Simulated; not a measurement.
System: C4H5 (charge 0, doublet). It need not be the lowest isomer of its formula. SMILES: CC1=C[CH]1
Geometry: optimised at B3LYP-D3(BJ)/def2-TZVP.

Computed values are from the program. Valence correlation only, unless marked. Open shells are spin-unrestricted. No spin-orbit coupling. No relativistic terms. Basis-set limits of correlation are two-point, X^-3; Hartree-Fock from the larger set. The bracket is a focal-point correction in the basis named.

```json
{
 "atomisation energy De": "872.5 kcal/mol at RI-MP2/CBS(aug-cc-pVTZ,aug-cc-pVQZ)+[CCSD(T)-MP2]/aug-cc-pVTZ",
 "total_energy": "-155.0565 Eh at RI-MP2/CBS(aug-cc-pVTZ,aug-cc-pVQZ)+[CCSD(T)-MP2]/aug-cc-pVTZ",
 "dipole_moment": "1.80 D at CCSD(T)/aug-cc-pVDZ",
 "T1 diagnostic": "0.016 at CCSD/aug-cc-pVTZ"
}
```
